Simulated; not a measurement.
Kinetic energies: the exact non-interacting value of the Kohn-Sham orbitals and orbital-free approximations, in hartree. Species: Am [Rn] 5f7 7s2; Tc2+ [Kr] 4d5; Zn+ [Ar] 3d10 4s1. Method: non-relativistic Kohn-Sham, PBE, spin-polarised, spherical densities, point nucleus; computed with a radial shooting solver on a logarithmic mesh with Libxc functionals. Every spin shell is full or empty, so the densities are truly spherical. Functionals are evaluated on that one density, not self-consistently.

functional,Am,Tc2+,Zn+
exact,27694.9,4203.72,1777.61
Thomas-Fermi,26490,3971.3,1664.7
von Weizsacker,9252.5,1837.7,877.52
TF + vW,35742,5809.0,2542.2
TF + vW/9,27518,4175.5,1762.2
TF + vW/5,28340,4338.8,1840.2
APBEK,27712,4209.8,1777.3
Perdew 92,27520,4175.9,1762.4
Thakkar,27470,4182.5,1767.8
Pearson,27480,4163.5,1754.6
DePristo-Kress,27643,4201.3,1774.2

Time and hardware: 3 timed runs behind this needed 0.16 to 0.31 s of wall time each, on one thread (processor not recorded).
